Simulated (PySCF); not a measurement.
## Finite-field polarisability of Ge⁺ (germanium, charge +1)

[Ar] 3d10 4s2 4p1, 2P determinant. All numbers are calculated (PySCF 2.14, a scalar-relativistic core potential, in aug-cc-pwCVTZ-PP with ECP10MDF (8s7p6d4f1g, 96 functions)). Frozen: 3s2 3p6 3d10. Energy changes in a uniform field (μhartree):

```
axis  F (au)        HF       MP2      CCSD   CCSD(T)
   x  0.0033  -102.742  -100.749   -99.754   -99.732
   x  0.0066  -411.058  -403.090  -399.105  -399.016
   y   0.003   -98.550   -96.798   -96.127   -96.130
   y   0.006  -394.547  -387.537  -384.845  -384.859
```

By symmetry the remaining axis equals x.

Derive α along x at CCSD(T) from the two fields.

With ΔE = −αF²/2 − γF⁴/24, α = −(16 ΔE(F) − ΔE(2F))/(6F²) = 18.31 bohr³.

And the mean polarisability at each level?

The components xx, yy, zz at CCSD(T) are 18.31, 21.36, 18.31, the third axis being equal by symmetry to one of the two computed. Means: HF 19.88, MP2 19.50, CCSD 19.33, CCSD(T) 19.33 bohr³.
